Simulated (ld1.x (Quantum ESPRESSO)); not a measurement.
**Cm (Z = 96), PAW: configuration errors across variants**

curium (Cm), PAW, made with ld1.x (Quantum ESPRESSO) 7.5 (PBE, scalar-relativistic). Core [Xe] 4f14 5d10, reference 5f7 6s2 6p6 6d1 7s2 7p0. Waves: 6s (bound): rcut 1.70, rcutus 2.05 bohr; 7s (bound): rcut 1.70, rcutus 2.05 bohr; 6p (bound): rcut 2.20, rcutus 2.50 bohr; 7p (bound, empty): rcut 2.20, rcutus 2.50 bohr; 6d (bound): rcut 1.90, rcutus 2.40 bohr; 6d channel at 0.7 Ry: rcut 1.90, rcutus 2.40 bohr; 5f (bound): rcut 1.60, rcutus 1.70 bohr; 5f channel at 2.65 Ry: rcut 1.60, rcutus 1.70 bohr. Local part: all-electron potential smoothed inside 2.10 bohr (lloc = -1). Core correction: Bessel-smoothed model core inside 1.70 bohr. Augmentation charge: GAUSS, radius 1.30 bohr.

All-electron excitation energies from the reference (eV): (1) 5f7 6s2 6p6 6d1 7s1 7p0 7.141; (2) 5f7 6s2 6p6 6d1 7s0 7p0 19.973; (3) 5f7 6s2 6p6 6d0 7s0 7p0 38.710; (4) 5f7 6s2 6p6 6d1.5 7s1.5 7p0 1.274; (5) 5f7 6s2 6p5 6d1 7s2 7p0 30.590; (6) 5f7 6s2 6p6 6d2 7s1 7p0 2.576; (7) 5f7 6s2 6p6 6d2 7s0 7p0 9.296.

The overlap operator is not positive definite (basis up to 400 Ry) in “base”, “wave 5f channel at 2.65 Ry: rcut 1.60, rcutus 1.70 bohr becomes 5f channel at -0.3 Ry: rcut 1.60, rcutus 1.70 bohr”, “waves 5f (bound): rcut 1.60, rcutus 2.58 bohr; 5f channel at 2.65 Ry: rcut 1.60, rcutus 2.58 bohr”, “waves 6d (bound): rcut 1.90, rcutus 2.46 bohr; 6d channel at 0.7 Ry: rcut 1.90, rcutus 2.46 bohr”, “waves 6p (bound): rcut 2.16, rcutus 2.30 bohr; 7p (bound): rcut 2.16, rcutus 2.30 bohr”, “augmentation PSQ, inside the norm-conserving radii”, “core correction Bessel-smoothed model core inside 0.76 bohr”, “local potential all-electron potential smoothed inside 1.75 bohr (lloc = -1)”, “local potential all-electron potential smoothed inside 0.88 bohr (lloc = -1)”. Such files are unfit for use, however small their errors in these radial tests.

1 further variants failed, have other tests or too few solved ones, and are left out.

A true bound ghost makes a file unfit for plane-wave use even where its test errors are small: the radial tests pick states by their node count and pass the ghost by.

Errors AE − PS in meV (a dash: test not solved or not reliable):

```csv
change,(1),(2),(3),(4),(5),(6),(7),bound ghosts
base,-4.9,-12,-21,-2.0,-103,-3.8,-7.8,not determined (overlap not positive)
"wave 5f channel at 2.65 Ry: rcut 1.60, rcutus 1.70 bohr becomes 5f channel at -0.3 Ry: rcut 1.60, rcutus 1.70 bohr",-5.0,-12,-22,-2.0,-92,-3.8,-7.8,not determined (overlap not positive)
"waves 5f (bound): rcut 1.60, rcutus 2.58 bohr; 5f channel at 2.65 Ry: rcut 1.60, rcutus 2.58 bohr",-5.1,-14,-30,-2.1,-83,-4.2,-8.3,not determined (overlap not positive)
"waves 6d (bound): rcut 1.90, rcutus 2.46 bohr; 6d channel at 0.7 Ry: rcut 1.90, rcutus 2.46 bohr",-4.9,-12,-21,-1.9,-103,-3.7,-7.8,not determined (overlap not positive)
"waves 6p (bound): rcut 2.16, rcutus 2.30 bohr; 7p (bound): rcut 2.16, rcutus 2.30 bohr",-5.0,-13,-27,-2.0,-79,-4.0,-7.8,not determined (overlap not positive)
"augmentation PSQ, inside the norm-conserving radii",-35,-84,-127,-34,–,–,–,not determined (overlap not positive)
core correction Bessel-smoothed model core inside 0.76 bohr,-5.0,-13,-21,-2.0,-104,-3.7,-7.8,not determined (overlap not positive)
local potential all-electron potential smoothed inside 1.75 bohr (lloc = -1),-4.1,-11,-19,-1.9,-40,-3.6,-7.6,not determined (overlap not positive)
local potential all-electron potential smoothed inside 0.88 bohr (lloc = -1),-4.2,-11,-20,-2.1,–,–,–,"d (s, p, f not tested, overlap not positive)"
```

Question: Give the same row for: waves 6s (bound): rcut 1.28, rcutus 1.36 bohr; 7s (bound): rcut 1.28, rcutus 1.36 bohr.

Answer: -4.2, -11, -19, -1.8, -40, -3.4, -7.2; bound ghosts: none.

Time and hardware: 10 timed runs behind this needed 4.1 to 7.4 s of wall time each (median 4.8 s), on one thread (processor not recorded).
